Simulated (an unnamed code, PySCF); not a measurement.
Energy difference 2 R1 → P1, each structure at its B3LYP-D3(BJ)/def2-TZVP stationary point, reached from a drawn start (curvature not checked).
P1, N2O2 (SMILES N#[O+].[N-]=O) (charge 0, multiplicity 1, Z-matrix in Å and degrees):
```
N
O 1 1.1464
N 1 1.9792 2 101.07
O 3 1.1464 1 101.07 2 0.00
```
R1, NO (SMILES [N]=O) (charge 0, multiplicity 2):
```
atom   x (Å)   y (Å)    z (Å)
----  ------  ------  -------
N     0.0000  0.0000  -0.5725
O     0.0000  0.0000   0.5725
```

P less R. No zero-point or thermal terms; singlets are restricted closed shells; open shells are unrestricted; no spin–orbit coupling. One arrangement of each flexible species, with no search for the lowest. No counterpoise correction.

Programs: unnamed code; PySCF for the D3/D4 terms. Each number belongs to the level named beside it.

### Question
One of these levels gives 239.1 kJ/mol for the reaction energy. Which?
A) HF/aug-cc-pVDZ
B) r2SCAN-D3(BJ)/def2-TZVPPD
C) PBE-D4/def2-TZVPPD
D) SVWN5/def2-TZVPPD

### Answer
A, HF/aug-cc-pVDZ. The others give -100.9 (SVWN5/def2-TZVPPD), -48.5 (PBE-D4/def2-TZVPPD), -16.7 (r2SCAN-D3(BJ)/def2-TZVPPD)
